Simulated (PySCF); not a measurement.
Isomers of C8H14Ge, from PBE0-D3(BJ)/def2-SVP geometry optimisation, gas phase in PySCF 2.14.0. One conformer each, no zero-point energy, no frequencies.

Question: Which is lowest in electronic energy at this level?
A. `[CH3:1][C:2]#[C:3][CH:4]1[CH2:5][CH2:6][GeH2:7][CH2:8][CH2:9]1` with C3–C4–C5–C6 -170°, C4–C5–C6–Ge7 -56°, C5–C6–Ge7–C8 43°, C6–Ge7–C8–C9 -43°: A = 3329, B = 469.0, C = 427.7 MHz, dipole 0.76 D
B. `[CH:1]1=[C:2]([CH:3]2[CH2:4][CH2:5][CH2:6]2)[CH2:7][GeH2:8][CH2:9]1` with C1–C2–C3–C4 -11°, C2–C3–C4–C5 -143°, C3–C4–C5–C6 20°, C4–C5–C6–C3 -19°, C1–C2–C7–Ge8 3°: A = 3316, B = 536.4, C = 484.0 MHz, dipole 0.56 D
C. `[CH:1]#[C:2][Ge@@H:3]1[CH2:4][CH2:5][CH2:6][C@@H:7]([CH3:8])[CH2:9]1` with C2–Ge3–C4–C5 -159°, Ge3–C4–C5–C6 54°, C4–C5–C6–C7 -67°, C5–C6–C7–C8 -61°: A = 2276, B = 819.5, C = 713.2 MHz, dipole 1.02 D

Answer: B. That is `C1=C(C2CCC2)[CH2][GeH2][CH2]1`, 11.9 kcal/mol below the next.

```json
{"SMILES": "C1=C(C2CCC2)[CH2][GeH2][CH2]1", "mapped SMILES": "[CH:1]1=[C:2]([CH:3]2[CH2:4][CH2:5][CH2:6]2)[CH2:7][GeH2:8][CH2:9]1", "E (Eh)": "-2389.13967", "relative (kcal/mol)": "0.0", "relative (kJ/mol)": "0.0", "dipole (D)": "0.56"}
{"SMILES": "C#[C][Ge@@H]1[CH2]CC[C@@H](C)[CH2]1", "mapped SMILES": "[CH:1]#[C:2][Ge@@H:3]1[CH2:4][CH2:5][CH2:6][C@@H:7]([CH3:8])[CH2:9]1", "E (Eh)": "-2389.12071", "relative (kcal/mol)": "11.9", "relative (kJ/mol)": "49.8", "dipole (D)": "1.02"}
{"SMILES": "CC#CC1C[CH2][GeH2][CH2]C1", "mapped SMILES": "[CH3:1][C:2]#[C:3][CH:4]1[CH2:5][CH2:6][GeH2:7][CH2:8][CH2:9]1", "E (Eh)": "-2389.12007", "relative (kcal/mol)": "12.3", "relative (kJ/mol)": "51.4", "dipole (D)": "0.76"}
```

As drawn, the lowest has a four-membered ring and a C=C bond outside aromatic rings, which the highest lacks; the highest has a C≡C bond, which the lowest lacks.

Time and hardware: 3 timed runs behind this (PBE0-D3(BJ)/def2-SVP geometry optimisation; inputs of 23 atoms) took 4.2 to 5.6 min of wall time each, on one thread of various Arm Neoverse and Intel Xeon processors. The hosts were shared, so the times are rough.
